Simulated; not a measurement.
Atomisation energy: 6 cases among radicals of silicon compounds with O, N or halogens, in kcal/mol. Each molecule is optimised on its own at B3LYP-D3(BJ)/def2-TZVP, one conformer each, not searched for the lowest. Correlated levels leave the core frozen unless marked. Open shells are spin-unrestricted. Spin-orbit coupling is left out. No relativistic terms. Atomisation energies are electronic, to ground-state atoms; the column to compare with has the core term from cc-pwCVTZ added, other frozen-core levels have none. The column to compare with is coupled cluster with the program, a level with limits of its own, on species with small T1 and stable references: CCSD(T)/CBS(cc-pV(T+d)Z,cc-pV(Q+d)Z). CBS marks a two-point X^-3 extrapolation of the correlation energy; Hartree-Fock from the larger set.

The cases are all of a share (6 cases) of this class's members that had been run, up to Cl and in the lowest spin state found, with this coupled-cluster level, T1 under 0.025 (0.045 for open shells), stable and nearly pure references and no caution of the program. Left out: atoms, ions and triplets as subjects, saddle points, species that the lists mark as multireference, runs with a caution of the program, species with a measured enthalpy of formation or without the core term.

```tsv
species (SMILES)	coupled cluster
[CH2][SiH](C)N[SiH3]	1248.5
C[SiH](C)[SiH]Cl	1069.7
C[Si](C)O[SiH3]	1215.1
[CH2][Si](C)(C)O	1276.6
[CH2][SiH2]O[SiH3]	898.6
[NH][Si](F)(F)F	591.9
```

**Question.** How does PBE/def2-TZVPD fare on this set: sign, size and spread of its differences?

**Answer.** PBE lies above in 2 of 6 cases and within 1 kcal/mol in 0; its mean signed difference is -5.00, the median -5.05, the mean absolute difference 6.00, and the range -14.7 to 1.5 kcal/mol.
```
species (SMILES)      difference of PBE/def2-TZVPD
--------------------  -------------------------------------
[CH2][SiH](C)N[SiH3]                                   -8.2
C[SiH](C)[SiH]Cl                                       -2.2
C[Si](C)O[SiH3]                                        -7.9
[CH2][Si](C)(C)O                                        1.5
[CH2][SiH2]O[SiH3]                                    -14.7
[NH][Si](F)(F)F                                         1.5
```
